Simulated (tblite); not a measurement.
Species: C5H9Ge (doublet state).
Cartesian coordinates in Å at the GFN2-xTB level; atoms count from 1:
```
atom  x, y, z in Å
C1     2.335   -0.280    0.188
C2     1.751    0.438   -0.754
Ge3   -0.211    0.651   -0.882
C4    -1.294   -1.030   -0.507
C5    -1.367   -0.568    0.899
C6    -1.173    0.900    0.894
H7     3.407   -0.397    0.254
H8     1.757   -0.790    0.943
H9     2.348    0.941   -1.502
H10   -0.564    1.562   -2.106
H11   -2.252   -0.967   -1.028
H12   -0.892   -2.032   -0.652
H13   -1.066   -1.186    1.727
H14   -0.684    1.311    1.777
H15   -2.099    1.455    0.727
```

Computed with GFN2-xTB (tblite): harmonic, unscaled wavenumbers at the GFN2-xTB geometry, gas phase. Against measured fundamentals such values can be off by several per cent, at times by over 20. Modes of hydrogen on germanium can be 10 to 20 % off. One conformer, not necessarily the lowest. Open shells enter through the occupations alone, without spin polarisation, and single modes of such species can be off by tens of per cent. The optimisation stopped once no atom felt more than 0.01 eV/Å.

Lowest wavenumbers of the output (negative numbers stand for imaginary wavenumbers):
```
mode    cm-1
  1     -41.8
  2      75.3
  3     122.9
  4     172.8
  5     281.7
  6     350.2
  7     397.0
  8     432.1
```

Task: Is this structure a minimum?

Result: Not by this Hessian. 1 mode is imaginary beyond 20i (42i cm⁻¹), so at this level the point lies at or near a first-order saddle. The curvature is small, so loose convergence or finite differences may be the whole cause.

Task: Which atoms move in the imaginary mode?

Result: 42i: C1 (carbon bonded to C and 2 H) 23 %, H8 (hydrogen on carbon) 21 %, H9 (hydrogen on carbon) 19 %, C2 (carbon bonded to C, Ge and H) 14 %. These are shares of the mass-weighted motion.

Task: What is the remedy?

Result: Step along that mode in both directions, optimise again with tighter thresholds and repeat the frequencies. The zero-point energy of this point (70.1 kcal/mol) counts the 38 real modes alone, and thermal corrections from it aren't those of a minimum.

Run time: the GFN2-xTB harmonic vibrations run behind this (15 atoms in its input) needed 0.34 s of wall time on one thread of Arm Neoverse V2, with a peak memory of 0.18 GiB. The host was shared with other jobs, which can slow a run.
